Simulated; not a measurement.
Consider the hydrogenolysis of a C–N bond: `N/C=[CH]/[SnH3]` + H₂ → `C=[CH][SnH3]` + NH₃.

Calculated with an electronic-structure code (gas phase, PBE0-D4/def2-TZVP geometries, no zero-point term in ΔE). CBS: MP2 limit from def2 TZ/QZ plus the TZ coupled-cluster correction, frozen cores. This one scheme is used for every species. DFT in def2-TZVPP. B3LYP here is the variant with VWN-RPA as its local correlation; programs differ in this. def2 core potentials past Kr. For Sn outer-core shells are correlated without core-valence functions, which leaves a few kJ/mol of doubt a bond. Each species was taken in one conformer, which may not be the lowest.

**Question.** Is it downhill or uphill in electronic energy at CCSD(T)/CBS, and by how much? (An estimate is asked.)

**Answer.** The calculation gave: Downhill: ΔE = -0.58 eV.

**Question.** What do these levels give: ωB97X-V, ωB97M-V, PBE, B3LYP, HF/def2-TZVPP, SCS-MP2/def2-TZVPP, CCSD(T)/def2-TZVPP, MP2/def2-QZVPP, SCS-MP2/def2-QZVPP, HF/CBS(def2), MP2/CBS(def2), CCSD/CBS(def2)? (Best estimate.)

**Answer.** The program gave: ωB97X-V -0.50, ωB97M-V -0.53, PBE -0.43, B3LYP -0.55, HF/def2-TZVPP -0.72, SCS-MP2/def2-TZVPP -0.57, CCSD(T)/def2-TZVPP -0.59, MP2/def2-QZVPP -0.51, SCS-MP2/def2-QZVPP -0.57, HF/CBS(def2) -0.72, MP2/CBS(def2) -0.51, CCSD/CBS(def2) -0.63 eV.

Largest T1 diagnostic among the species: 0.013.

In def2-TZVPP, CCSD(T) changes the Hartree–Fock value by +0.13 eV (the triples alone add +0.05 eV) and MP2 changes it by +0.20 eV. From PBE to PBE0 (25 % exact exchange), in def2-TZVPP and without D4, ΔE moves by −0.05 eV. The D4 term adds +0.06 eV with B3LYP and +0.03 eV with PBE0; it sums over pairs of atoms, weighted by their polarisabilities, and B3LYP, whose exchange is more repulsive, gets the larger term.

Wall times of runs on species here (2 to 11 atoms): PBE0-D4/def2-TZVPP single point (4 runs), 0.05 to 2.5 s each; wB97M-V/def2-TZVPP single point (4 runs), 0.15 to 10 s each; PBE0-D4/def2-TZVP relaxation (4 runs), 0.15 to 28 s each; MP2/def2-QZVPP single point (2 runs), 11 to 19 s each. They ran on 2 to 4 threads of AMD EPYC 7R13 or Arm Neoverse V2 (where recorded). Some hosts were shared with other jobs. The program was a development build.
